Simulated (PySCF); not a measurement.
**Finite-field polarisability of Te⁻ (tellurium, charge -1)**

[Kr] 4d10 5s2 5p5, 2P determinant. Computed with PySCF 2.14 in aug-cc-pVTZ-PP with ECP28MDF (6s5p4d2f, 55 functions), with scalar relativity through the core potential. Frozen: 4s2 4p6 4d10. Energy changes in a uniform field (μhartree):

```json
{"axis": "x", "F (au)": "0.0018", "HF": "-102.260", "MP2": "-108.916", "CCSD": "-109.090", "CCSD(T)": "-110.797"}
{"axis": "x", "F (au)": "0.0036", "HF": "-409.199", "MP2": "-435.862", "CCSD": "-436.581", "CCSD(T)": "-443.422"}
{"axis": "y", "F (au)": "0.0015", "HF": "-94.610", "MP2": "-101.807", "CCSD": "-101.389", "CCSD(T)": "-103.787"}
{"axis": "y", "F (au)": "0.003", "HF": "-378.704", "MP2": "-407.523", "CCSD": "-405.882", "CCSD(T)": "-415.493"}
```

By symmetry the remaining axis equals y.

Question: Derive α along x at CCSD(T) from the two fields.

Answer: With ΔE = −αF²/2 − γF⁴/24, α = −(16 ΔE(F) − ΔE(2F))/(6F²) = 68.38 bohr³.

Question: And the mean polarisability at each level?

Answer: The components xx, yy, zz at CCSD(T) are 68.38, 92.23, 92.23, the third axis being equal by symmetry to one of the two computed. Means: HF 77.09, MP2 82.72, CCSD 82.51, CCSD(T) 84.28 bohr³.

The polarisability of an anion needs two sets of diffuse s and p functions; this basis lacks them, so these values show the method and not the converged property.
